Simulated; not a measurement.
```yaml
crystal:
  periodic: [false, false, false]
  atoms:
    - {symbol: B, position_ang: [-0.115381, 0.756227, -0.245544]}
    - {symbol: C, position_ang: [0.111447, -0.278257, -0.128267]}
    - {symbol: N, position_ang: [0.038585, -0.648651, 0.511243]}
    - {symbol: F, position_ang: [0.319420, -0.857249, -0.928531]}
    - {symbol: H, position_ang: [-0.641875, 0.751660, -0.968613]}
    - {symbol: H, position_ang: [-0.195349, 1.187477, 0.307584]}
    - {symbol: H, position_ang: [0.477305, 0.974721, -0.728875]}
    - {symbol: H, position_ang: [0.110655, -1.535194, 0.664787]}
    - {symbol: H, position_ang: [-0.091298, -0.256656, 0.982036]}
basis:
  gaussian: {orbitals: aug-pcseg-2, fitting: {mean_field: def2-universal-jkfit}}
hamiltonian: {xc: {name: r2SCAN}}
output: {forces: true}
```

```sh
$ dft run in.yaml --threads 2 --pin off --events-out ev --progress --plain --max-ram 4352MiB
```

It prints (some lines left out):

```
Functional definition: r2SCAN
394 factors; integrals over basis functions are off by at most 8.1e-1 eV
mean field evaluation 1: about -5882.6715 eV, gradient 1.7e2 eV
mean field evaluation 2: about -5602.3311 eV, gradient 3.1e2 eV
mean field evaluation 4: about -5923.6399 eV, gradient 2.8e1 eV
mean field evaluation 8: about -5924.8269 eV, gradient 7.0e-2 eV
mean field evaluation 16: about -5924.8246 eV, gradient 4.3e-5 eV
mean field -5924.82459820 eV, -217.7332879936 hartree, gradient 4.4e-5 eV, S^2 0.000000; 0 other end points of the search recorded, 1 dependent functions left out
reference -5924.82461775 eV, -217.7332887119 hartree; 16, 16 occupied and 282, 282 virtual orbitals, 394 factors
Total energy: -5924.82461775 eV, -217.7332887119 hartree
Atom 0 at    -0.115381     0.756227    -0.245544 Å, force   -12.974284    12.479309   -18.624170 eV/Å
Atom 1 at     0.111447    -0.278257    -0.128267 Å, force    21.136451    93.105242  -165.451668 eV/Å
Atom 2 at     0.038585    -0.648651     0.511243 Å, force   -10.574325  -147.352788   163.143817 eV/Å
Atom 3 at     0.319420    -0.857249    -0.928531 Å, force    12.080853   -26.640305   -46.681055 eV/Å
Atom 4 at    -0.641875     0.751660    -0.968613 Å, force   -10.039651     1.143628   -10.841032 eV/Å
Atom 5 at    -0.195349     1.187477     0.307584 Å, force    -6.035499    27.854355    35.443816 eV/Å
Atom 6 at     0.477305     0.974721    -0.728875 Å, force    20.471899     9.335142   -15.630749 eV/Å
Atom 7 at     0.110655    -1.535194     0.664787 Å, force     0.746012    -7.768382     2.150565 eV/Å
Atom 8 at    -0.091298    -0.256656     0.982036 Å, force   -14.811456    37.843800    56.490476 eV/Å
Dipole moment:     0.086376    -0.754594     0.502915 e Å
```

In this input the geometry is squeezed to about two thirds of its size. Self-consistency was reached. The result belongs to that input, not to the molecule as meant.
